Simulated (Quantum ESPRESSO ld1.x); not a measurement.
Ac4+, configuration [Hg] 6p5.

Method: Dirac Kohn-Sham, PBE, spin-unpolarised, spherical densities, point nucleus; open shells fill j = l - 1/2 first; computed with ld1.x of Quantum ESPRESSO 7.5.

Energy parts (eV):
total: -701596
kinetic: 846291
electron-nucleus: -1796250
Hartree: 260595
exchange-correlation: -12232

Orbitals (lengths in bohr, moments of r in powers of bohr):
orbital  occ.  eigenvalue (eV)       <r^4>  small-component weight
1s1/2       2          -106926   2.327e-07                1.18e-01
2s1/2       2         -19746.1  0.00003214                2.77e-02
2p1/2       2         -19016.6  0.00001858                2.78e-02
2p3/2       4         -15765.1  0.00003335                2.38e-02
3s1/2       2         -4949.12    0.001147                9.44e-03
3p1/2       2         -4618.91   0.0009798                9.39e-03
3p3/2       4         -3876.43    0.001502                8.21e-03
3d3/2       4         -3349.11   0.0009602                8.11e-03
3d5/2       6         -3196.02    0.001087                7.81e-03
4s1/2       2         -1255.75     0.02377                3.37e-03
4p1/2       2         -1108.74     0.02447                3.27e-03
4p3/2       4         -918.537     0.03629                2.82e-03
4d3/2       4         -683.081     0.03907                2.61e-03
4d5/2       6         -647.839     0.04367                2.50e-03
4f5/2       6         -339.329     0.05053                2.16e-03
4f7/2       8         -330.452     0.05341                2.11e-03
5s1/2       2         -296.390      0.4587                1.04e-03
5p1/2       2         -241.121      0.5654                9.46e-04
5p3/2       4         -198.415      0.8481                7.97e-04
5d3/2       4         -117.977       1.551                6.13e-04
5d5/2       6         -111.774       1.753                5.81e-04
6s1/2       2         -73.7241       10.63                2.54e-04
6p1/2       2         -57.8030       16.36                2.07e-04
6p3/2       3         -50.2834       24.47                1.71e-04

The highest occupied level is 6p3/2 at -50.283 eV. The density falls to 0.001 e/bohr^3 at r = 3.53 bohr.

Timing: the calculation behind this took 0.92 s of wall time on one thread (processor not recorded).
